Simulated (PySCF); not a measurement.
**Assignment exercise: C$_{6}$H$_{8}$BrOP**

Atoms are numbered as in `[CH3:1][CH2:2][c:3]1[o:4][c:5]([Br:6])[c:7]([CH3:8])[p:9]1`. Each H is labelled by its parent atom.

PySCF calculation with PBE0-D3(BJ)/def2-SVP structure and shielding tensors at PBE0/pcSseg-1 (GIAO); one averaged value for each set of equivalent atoms, one computed conformer, no relativistic terms, isolated molecule.

Shifts are taken against calculated references (same method and geometry level): TMS for $^{13}$C and $^{1}$H.

(1) Assign these signals to the numbered atoms. $^{13}$C{$^{1}$H} NMR (computed): δ 208.6 (C), 143.6 (C), 142.0 (C), 29.8 (CH2), 17.3 (CH3), 14.4 (CH3).

(2) Assign these signals to the numbered atoms. $^{1}$H NMR (600 MHz, computed): δ 2.77 (m, 2H), 2.24 (m, 3H), 1.27 (t, 3H).

Results:

(1) 
| δ (ppm) | atoms | environment | reason |
| --- | --- | --- | --- |
| 208.6 | C3 | ring carbon next to a ring phosphorus | – |
| 143.6 | C5 | aromatic carbon bearing bromine | – |
| 142.0 | C7 | ring carbon next to a ring phosphorus | – |
| 29.8 | C2 | sp3 CH2 on an aromatic ring | aliphatic region, no heteroatom directly attached |
| 17.3 | C1 | methyl carbon | saturated and bonded to C and H only |
| 14.4 | C8 | methyl carbon on an aromatic ring | aliphatic region, no heteroatom directly attached |

C5 and C7 lie closer than the usual error of such a calculation, so a measured spectrum could show them in the other order.

(2) 
```tsv
δ (ppm)	atoms	environment	reason
2.77	H(C2)	hydrogen on an sp3 CH2 on an aromatic ring	benzylic-type position, deshielded by the ring
2.24	H(C8)	hydrogen on a methyl carbon on an aromatic ring	benzylic-type position, deshielded by the ring
1.27	H(C1)	hydrogen on a methyl carbon	–
```

Spin–orbit coupling is missing: it shields a carbon bonded to bromine, so the measured shift of such a carbon is lower than the computed one. Splittings by $^{31}$P in the carbon and heteronuclear signals aren't shown, as no couplings were computed. Shifts are as computed. Against solution values, carbons near 30 ppm lie about +2 ppm off and those near 130 ppm about +5 ppm; carbons on Br a further +13 ppm (rms about the fit 1.9 ppm; single classes can miss by 10 ppm). Of 1328 compounds with measured shifts, 309 miss one by over three times the rms of a fit or turn the order of signals round; such compounds aren't used in these exercises. Signals without a measured value on file couldn't be tested in this way; 1H shifts scatter by 0.2 ppm about their fit, and single ones miss by 0.5 ppm. Multiplicities follow the n + 1 count of equivalent neighbours, as no J values were calculated; m marks all less simple cases, F and P coupling included.

Time and hardware: the PBE0/pcSseg-1 NMR shielding run behind this (17 atoms in its input) took 50 s of wall time on one thread of Intel Xeon Platinum 8488C, with a peak memory of 1.1 GiB. The host was shared with other jobs, which can slow a run.
